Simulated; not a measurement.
Reaction (formal exchange of groups at the Sn–Cl bond): `C[BH][SnH2][Cl]` + `[AlH3]` → `C[BH][SnH2][AlH2]` + HCl

Program: an electronic-structure code. Geometries: PBE0-D4/def2-TZVP. ΔE: electronic, gas phase. CCSD(T)/CBS is the MP2 limit (def2-TZVPP, def2-QZVPP) plus CCSD(T) − MP2 in def2-TZVPP, frozen cores. This one scheme is used for every species. Functionals use def2-TZVPP. B3LYP here is the variant with VWN-RPA as its local correlation; programs differ in this. HSE06 is defined as in plane-wave codes. def2 core potentials past Kr. For Sn outer-core shells are correlated without core-valence functions, which leaves a few kJ/mol of doubt a bond. One conformer a species, not always the lowest.

`C[BH][SnH2][Cl]`:

Cartesian coordinates in Å:
```
C 1.430 -0.027 0.985
B 0.139 -0.656 0.415
Sn -1.147 0.381 -1.119
Cl -3.195 -0.767 -1.260
H 1.891 0.777 0.410
H 1.088 0.423 1.935
H 2.185 -0.763 1.276
H -0.257 -1.707 0.826
H -0.537 0.349 -2.716
H -1.597 1.990 -0.752
```

`[AlH3]`:

Cartesian coordinates in Å:
```
Al 0.000 0.000 0.000
H 1.474 0.575 -0.104
H -0.357 -1.070 1.115
H -1.117 0.495 -1.011
```

`C[BH][SnH2][AlH2]`:

```xyz
12

C    -0.747    0.032   -2.115
B    -0.498    0.916   -0.865
Sn   -0.551    0.133    1.240
Al    1.835   -0.752    2.009
H    -1.193   -0.947   -1.943
H     0.246   -0.129   -2.566
H    -1.314    0.566   -2.885
H    -0.172    2.059   -1.020
H    -1.666   -1.168    1.363
H    -1.086    1.332    2.341
H     2.802    0.143    2.897
H     2.344   -2.185    1.544
```

HCl:

Cartesian coordinates in Å:
```
Cl 0.312 -0.352 -0.433
H -0.312 0.352 0.433
```

```
             level  ΔE (kJ/mol)  difference from CCSD(T)/CBS
       LDA (SPW92)         22.5                        -21.3
            PBE-D4         33.2                        -10.6
         revPBE-D4         38.1                         -5.7
           BLYP-D4         48.3                          4.5
         r2SCAN-D4         43.4                         -0.4
            B97M-V         65.4                         21.6
           PBE0-D4         37.7                         -6.1
          B3LYP-D4         50.0                          6.2
        r2SCANh-D4         43.5                         -0.3
        r2SCAN0-D4         43.8                          0.0
          HSE06-D4         37.3                         -6.5
          BHLYP-D4         56.0                         12.2
      CAM-B3LYP-D4         53.6                          9.8
           ωB97M-V         50.9                          7.1
            B2PLYP         49.2                          5.4
          PBE-QIDH         41.7                         -2.1
               PBE         33.6                        -10.2
            revPBE         37.0                         -6.8
            r2SCAN         43.6                         -0.2
              PBE0         38.2                         -5.6
             B3LYP         50.6                          6.8
           r2SCANh         43.9                          0.1
           r2SCAN0         44.2                          0.4
             HSE06         37.9                         -5.9
             BHLYP         57.6                         13.8
         CAM-B3LYP         54.3                         10.5
           LC-ωPBE         46.8                          3.0
RPA@PBE/def2-TZVPP         42.4                         -1.4
       HF/def2-SVP         72.1                         28.3
      MP2/def2-SVP         49.1                          5.3
  CCSD(T)/def2-SVP         42.9                         -0.9
     HF/def2-TZVPP         72.8                         29.0
    MP2/def2-TZVPP         42.9                         -0.9
SCS-MP2/def2-TZVPP         49.7                          5.9
   CCSD/def2-TZVPP         42.8                         -1.0
CCSD(T)/def2-TZVPP         40.0                         -3.8
     HF/def2-QZVPP         74.6                         30.8
    MP2/def2-QZVPP         45.7                          1.9
SCS-MP2/def2-QZVPP         52.6                          8.8
      HF/CBS(def2)         74.9                         31.1
       CCSD(T)/CBS         43.8                            0
```

Largest T1 diagnostic among the species: 0.014.

From PBE to PBE0 (25 % exact exchange), in def2-TZVPP and without D4, ΔE moves by +4.6 kJ/mol. Leaving LDA and LC-ωPBE aside and taking each functional with its dispersion term where it has one, the values spread over 32.2 kJ/mol, from PBE-D4 to B97M-V. LDA lies −11.1 kJ/mol from PBE without D4. In def2-TZVPP, CCSD(T) changes the Hartree–Fock value by −32.8 kJ/mol (the triples alone add −2.9 kJ/mol) and MP2 changes it by −29.9 kJ/mol.

CCSD(T)/CBS has its own doubt, a few kJ/mol and more with outer-core shells, so smaller differences from it don't rank the levels.

Wall times of runs on species here (2 to 12 atoms): HSE06-D4/def2-TZVPP single point, 0.4 s on 2 threads; PBE0-D4/def2-TZVPP single point (4 runs), 0.2 to 3.6 s each on 2 to 4 threads; CCSD(T)/def2-SVP single point (4 runs), 0.1 to 7.5 s each on 2 to 4 threads; r2SCAN0-D4/def2-TZVPP single point (4 runs), 0.55 to 6.5 s each on 2 to 4 threads; wB97M-V/def2-TZVPP single point (4 runs), 0.8 to 15 s each on 2 to 4 threads; PBE0-D4/def2-TZVP vibrational analysis (4 runs), 1.5 s to 3 min each on 2 to 4 threads. They ran on Arm Neoverse V1 or Intel Xeon 6975P-C (where recorded). Some hosts were shared, so the times are rough. The program was a development build.
